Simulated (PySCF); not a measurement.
B(H)3(HNMe2) cation (C₂H₁₀BN), SMILES B.CNC (of its parts, which are bonded in the computed structure), charge +1, multiplicity 2. Atoms are numbered in the order given.

```xyz
14

B      1.1678     0.3234     0.9000
H      2.1826    -0.4330     0.6650
H      2.0846     0.5925     0.0381
H      1.1422     0.9306     1.9231
C     -0.0045    -1.1472    -0.8530
N     -0.1531    -0.1596     0.2664
C     -0.9982     1.0257    -0.1366
H     -0.9982    -1.4581    -1.2001
H      0.5373    -0.6669    -1.6785
H      0.5540    -2.0217    -0.4955
H     -0.6663    -0.6300     1.0250
H     -1.9768     0.6657    -0.4805
H     -0.4897     1.5587    -0.9501
H     -1.1202     1.6911     0.7270
```
Charge +1, spin multiplicity 2.

Geometry optimised at B3LYP-D3(BJ)/def2-SVP. The multiplicity is an assumed one; no other spin state was optimised. The isomer is the one that the SMILES or the coordinates give; other isomers of the formula were not compared.

Level of theory: PySCF with B3LYP-D3(BJ)/def2-SVP.

Frequencies are harmonic and unscaled.

Computed normal modes with their intensities:
```tsv
mode	ν (cm⁻¹)	IR (km/mol)	moving atoms (share of kinetic energy)
1	122	15.2	H 95 %
2	216	0.7	H 96 %
3	254	0.1	H 94 %
4	326	1.0	H 44 %, C 28 %, B 18 %, N 9 %
5	372	4.4	H 45 %, C 27 %, B 14 %, N 13 %
6	410	1.2	H 44 %, C 29 %, N 27 %
7	678	1.8	H 64 %, B 32 %
8	760	7.8	H 56 %, B 30 %, C 15 %
9	787	6.2	H 53 %, C 22 %, B 14 %, N 12 %
10	820	5.1	H 83 %
11	930	48.9	H 37 %, N 30 %, C 24 %, B 9 %
12	1006	15.0	H 46 %, C 28 %, N 25 %
13	1031	24.0	H 74 %, B 19 %
14	1049	2.8	H 79 %, C 13 %
15	1131	18.5	H 76 %, C 12 %, N 11 %
16	1140	8.4	H 72 %, C 15 %, N 11 %
17	1211	39.0	H 85 %
18	1245	1.2	H 57 %, C 23 %, N 19 %
19	1350	26.4	H 72 %, N 18 %, C 9 %
20	1398	12.8	H 81 %, N 10 %, C 9 %
21	1429	4.3	H 87 %, C 11 %
22	1457	2.8	H 86 %, C 13 %
23	1462	3.2	H 97 %
24	1471	22.4	H 97 %
25	1484	28.2	H 96 %
26	1487	48.2	H 95 %
27	1932	22.4	H 98 %
28	2155	26.8	H 89 %, B 11 %
29	2743	18.0	H 90 %, B 10 %
30	3068	0.2	H 97 %
31	3069	0.3	H 97 %
32	3178	0.1	H 90 %, C 10 %
33	3180	0.2	H 90 %, C 10 %
34	3181	0.1	H 90 %, C 10 %
35	3188	0.5	H 90 %, C 10 %
36	3414	75.8	H 93 %
```
